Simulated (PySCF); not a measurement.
Ta(C5H4Me)2I2, C12H14I2Ta (doublet state).
Structure used (PBE0-D3(BJ)/def2-SVP), in Å, numbered top down from 1:
```
atom  x, y, z in Å
Ta1    0.0100   -0.0147    0.0030
C2     0.3089    0.1633    2.4208
C3     1.5844   -0.0739    3.1544
C4    -0.1796    1.4204    1.9515
C5    -1.4752    1.2305    1.4247
C6    -1.8116   -0.1462    1.5703
C7    -0.7220   -0.7963    2.1870
H8     1.9533   -1.0935    2.9777
H9     1.4213    0.0579    4.2365
H10    2.3609    0.6310    2.8281
H11    0.3655    2.3613    1.9865
H12   -2.1145    2.0087    1.0138
H13   -2.7537   -0.6113    1.2883
H14   -0.6649   -1.8548    2.4315
C15    0.2584   -0.2848   -2.4146
C16    1.5232   -0.6345   -3.1216
C17   -0.7470   -1.2008   -1.9848
C18   -1.8379   -0.4671   -1.4726
C19   -1.5271    0.9180   -1.5901
C20   -0.2439    1.0300   -2.1688
H21    2.2978    0.1222   -2.9390
H22    1.3386   -0.6931   -4.2066
H23    1.9074   -1.6048   -2.7783
H24   -0.6724   -2.2850   -2.0349
H25   -2.7637   -0.8895   -1.0882
H26   -2.1739    1.7477   -1.3144
H27    0.2797    1.9572   -2.3920
I28    2.4664    1.3721   -0.1630
I29    1.4920   -2.4122    0.2254
```

Level of theory: PBE0-D3(BJ)/def2-SVP geometry optimisation, gas phase, def2 core potentials past Kr in PySCF.

(1) Which atoms are bound to Ta1, and at what distances?

(2) List the angles at Ta1, the widest 15.

(3) Describe the arrangement about Ta1 in numbers.

(4) What are the other bond lengths?

(5) Give some angles away from the centre.

(6) What are the rotational constants (commonest isotopes, rigid rotor)?

Results:

(1) 12 atoms: C19 2.402 Å, C5 2.404 Å, C6 2.407 Å, C18 2.408 Å, C20 2.423 Å, C4 2.427 Å, C7 2.432 Å, C17 2.435 Å, C2 2.443 Å, C15 2.445 Å, I28 2.826 Å, I29 2.827 Å. The nearest atom not counted as bound is H26, at 3.10 Å (others tie with it).

(2) 
```json
{"angle": "C2–Ta1–C15", "degrees": "167.0", "distance of the outer atoms (Å)": "4.86"}
{"angle": "C4–Ta1–C17", "degrees": "156.8", "distance of the outer atoms (Å)": "4.76"}
{"angle": "C7–Ta1–C20", "degrees": "155.7", "distance of the outer atoms (Å)": "4.75"}
{"angle": "C7–Ta1–C15", "degrees": "152.0", "distance of the outer atoms (Å)": "4.73"}
{"angle": "C2–Ta1–C17", "degrees": "151.8", "distance of the outer atoms (Å)": "4.73"}
{"angle": "C2–Ta1–C20", "degrees": "150.3", "distance of the outer atoms (Å)": "4.70"}
{"angle": "C4–Ta1–C15", "degrees": "150.1", "distance of the outer atoms (Å)": "4.71"}
{"angle": "C18–Ta1–I28", "degrees": "136.3", "distance of the outer atoms (Å)": "4.86"}
{"angle": "C6–Ta1–I28", "degrees": "136.3", "distance of the outer atoms (Å)": "4.86"}
{"angle": "C19–Ta1–I29", "degrees": "135.8", "distance of the outer atoms (Å)": "4.85"}
{"angle": "C5–Ta1–I29", "degrees": "135.8", "distance of the outer atoms (Å)": "4.85"}
{"angle": "C6–Ta1–C15", "degrees": "135.6", "distance of the outer atoms (Å)": "4.49"}
{"angle": "C2–Ta1–C18", "degrees": "135.6", "distance of the outer atoms (Å)": "4.49"}
{"angle": "C2–Ta1–C19", "degrees": "134.9", "distance of the outer atoms (Å)": "4.48"}
{"angle": "C5–Ta1–C15", "degrees": "134.8", "distance of the outer atoms (Å)": "4.48"}
```

(3) Angles from 33.9° to 167.0°. Some of the bound atoms are bonded to each other. The Ta–C distances aren't all alike: 2.402 to 2.445 Å.

(4) C2–C3, C15–C16 1.491 Å; C2–C4 and 3 like bonds 1.428 Å; C4–C5 and 3 like bonds 1.411 Å; C5–C6, C18–C19 1.424 Å. (A selection.)

(5) Ta1–C2–C3 125.5°, Ta1–C2–C4 72.4°, Ta1–C2–C7 72.6°, C3–C2–C4 126.5°, C4–C2–C7 106.9°, Ta1–C4–C2 73.5°, Ta1–C4–C5 72.1°, C2–C4–C5 108.6°, Ta1–C5–C4 73.9°, Ta1–C5–C6 72.9°.

(6) A = 287.2, B = 267.3, C = 245.2 MHz: an asymmetric top.

Point group: near C2v, missed by 0.12 Å at most; the miss may be what the optimiser left on a soft mode (Cs holds within 0.08 Å). Charge 0, doublet. ⟨S²⟩ = 0.756 (exact for a doublet: 0.75). No frequency check.

Run time: the PBE0-D3(BJ)/def2-SVP geometry optimisation behind this (29 atoms in its input) took 71 min of wall time on one thread of Arm Neoverse V1, with a peak memory of 2 GiB. The host was shared, so the time is rough.
